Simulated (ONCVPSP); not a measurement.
# Cutoff test, Mg (Z = 12), ONCV

ONCVPSP 4.0.1 input, shortened (lines: element, Z, core and valence counts, functional; n l f; lmax; l rc ep ncon nbas qcut; lloc lpopt rc5 dvloc0; l nproj debl; icmod fcfact rcfact), LDA (Perdew-Zunger), scalar-relativistic:

```
  Mg 12.00    3    1        3      upf
    1    0    2.00
    2    0    2.00
    2    1    6.00
    3    0    1.00
    1
    0    2.25    0.00    3    7    2.50
    1    1.90    0.34    4    8    4.80
    4    5    1.90    4.00
    0    2    3.80
    1    2    0.40
    3    3.25    1.05
```

Task: For each optimised wave give the share of its norm inside rc, the residual kinetic energy above qcut (Ha) and the cutoffs (Ha) for errors of 10, 1, 0.1 and 0.01 mHa per electron.

Result:

| wave | norm inside rc | residual KE | 10 mHa | 1 mHa | 0.1 mHa | 0.01 mHa |
| --- | --- | --- | --- | --- | --- | --- |
| 3s | 0.339 | 1.9e-03 | 1.9 | 4.3 | 24.6 | 41.6 |
| s projector 2 | 0.127 | 2.0e-01 | 14.9 | 36.1 | 61.6 | not reached |
| p projector 1 | 0.143 | 6.7e-05 | 1.7 | 3.3 | 9.3 | 50.9 |
| p projector 2 | 0.198 | 1.9e-03 | 2.9 | 14.4 | 64.8 | 76.2 |

The occupied waves need 4.3 Ha and 25 Ha for 1 and 0.1 mHa. The cutoffs count occupied waves only; projector 2 of the s channel, the hardest unoccupied one, needs 36 Ha at the loose tolerance. Note: ghosts flagged at negative energy: p at -2061.2 eV; GHOST(+) flags only above 600 eV. A true bound ghost makes a file unfit for plane-wave use.

Time and hardware: the ONCVPSP run behind this took 1.7 s of wall time on one thread (processor not recorded).
